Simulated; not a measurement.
All-electron atom: Bk in [Rn] 5f9 7s2.

Method: scalar-relativistic Kohn-Sham, PBE, spin-polarised, spherical densities, finite nucleus; open shells are filled with parallel spins first (spin-orbit coupling, left out, can overturn this in heavy ions); Fermi nuclear charge, rms radius 5.82 fm (estimated from 0.836 A^(1/3) + 0.57 fm); hard spherical wall at 8 bohr; computed with a radial shooting solver on a logarithmic mesh with Libxc functionals.

Energy parts (eV):
part                       energy
total                  -872076.76
kinetic                1048756.35
electron-nucleus      -2229018.04
Hartree                 322334.60
exchange-correlation    -14149.66

Orbitals (lengths in bohr, moments of r in powers of bohr; <r^-3> diverges for s and p1/2; r(max) is where P^2 peaks):
| orbital | occ. | eigenvalue (eV) | <r^-3> | <1/r> | <r> | r(max) |
|---|---|---|---|---|---|---|
| 1s up | 1 | -132057.4 | - | 135.3 | 0.01260 | 0.007360 |
| 1s down | 1 | -132057.4 | - | 135.3 | 0.01260 | 0.007360 |
| 2s up | 1 | -25206.13 | - | 31.93 | 0.05284 | 0.04444 |
| 2s down | 1 | -25206.12 | - | 31.93 | 0.05284 | 0.04444 |
| 2p up | 3 | -20539.73 | 59690 | 25.86 | 0.04999 | 0.03857 |
| 2p down | 3 | -20539.71 | 59690 | 25.86 | 0.04999 | 0.03857 |
| 3s up | 1 | -6470.831 | - | 11.71 | 0.1365 | 0.1262 |
| 3s down | 1 | -6470.236 | - | 11.71 | 0.1365 | 0.1262 |
| 3p up | 3 | -5191.092 | 14780 | 10.02 | 0.1419 | 0.1303 |
| 3p down | 3 | -5190.462 | 14790 | 10.02 | 0.1419 | 0.1303 |
| 3d up | 5 | -4167.338 | 1561 | 9.236 | 0.1295 | 0.1068 |
| 3d down | 5 | -4166.844 | 1561 | 9.237 | 0.1295 | 0.1068 |
| 4s up | 1 | -1697.705 | - | 5.128 | 0.2939 | 0.2803 |
| 4s down | 1 | -1697.326 | - | 5.128 | 0.2939 | 0.2803 |
| 4p up | 3 | -1280.382 | 3999 | 4.448 | 0.3188 | 0.3021 |
| 4p down | 3 | -1280.070 | 3998 | 4.448 | 0.3188 | 0.3021 |
| 4d up | 5 | -890.8189 | 389.0 | 4.016 | 0.3298 | 0.3047 |
| 4d down | 5 | -890.4713 | 388.9 | 4.016 | 0.3298 | 0.3047 |
| 4f up | 7 | -489.4935 | 88.89 | 3.677 | 0.3215 | 0.2619 |
| 4f down | 7 | -488.9289 | 88.88 | 3.677 | 0.3214 | 0.2620 |
| 5s up | 1 | -384.7556 | - | 2.351 | 0.6019 | 0.5746 |
| 5s down | 1 | -382.9131 | - | 2.357 | 0.6008 | 0.5740 |
| 5p up | 3 | -252.7074 | 999.4 | 2.010 | 0.6804 | 0.6413 |
| 5p down | 3 | -250.3161 | 1006 | 2.016 | 0.6789 | 0.6403 |
| 5d up | 5 | -121.9608 | 80.80 | 1.682 | 0.7901 | 0.7182 |
| 5d down | 5 | -119.1055 | 81.47 | 1.687 | 0.7884 | 0.7164 |
| 5f up | 7 | -4.1576 | 8.865 | 1.102 | 1.230 | 0.8974 |
| 5f down | 2 | -1.4297 | 8.499 | 1.073 | 1.294 | 0.8969 |
| 6s up | 1 | -54.7984 | - | 0.9989 | 1.326 | 1.211 |
| 6s down | 1 | -52.1362 | - | 0.9898 | 1.336 | 1.214 |
| 6p up | 3 | -23.9916 | 151.4 | 0.7715 | 1.676 | 1.466 |
| 6p down | 3 | -22.0951 | 143.8 | 0.7566 | 1.706 | 1.480 |
| 6d up | 0 | -0.4958 | 3.568 | 0.4012 | 3.174 | 2.346 |
| 6d down | 0 | 0.0124 | 2.919 | 0.3766 | 3.345 | 2.524 |
| 6f up | 0 | 6.8130 | 0.2797 | 0.2260 | 5.089 | 5.292 |
| 6f down | 0 | 6.8977 | 0.4030 | 0.2354 | 5.084 | 5.323 |
| 7s up | 1 | -3.5288 | - | 0.3303 | 3.707 | 3.291 |
| 7s down | 1 | -3.2528 | - | 0.3228 | 3.777 | 3.380 |
| 7p up | 0 | 0.4742 | 14.43 | 0.2640 | 4.517 | 4.414 |
| 7p down | 0 | 0.6232 | 14.34 | 0.2621 | 4.557 | 4.479 |

The highest occupied level is 5f down at -1.430 eV. The pressure on the wall is 0.514 GPa.

Time and hardware: the run behind this took 0.38 s on one thread (processor not recorded).
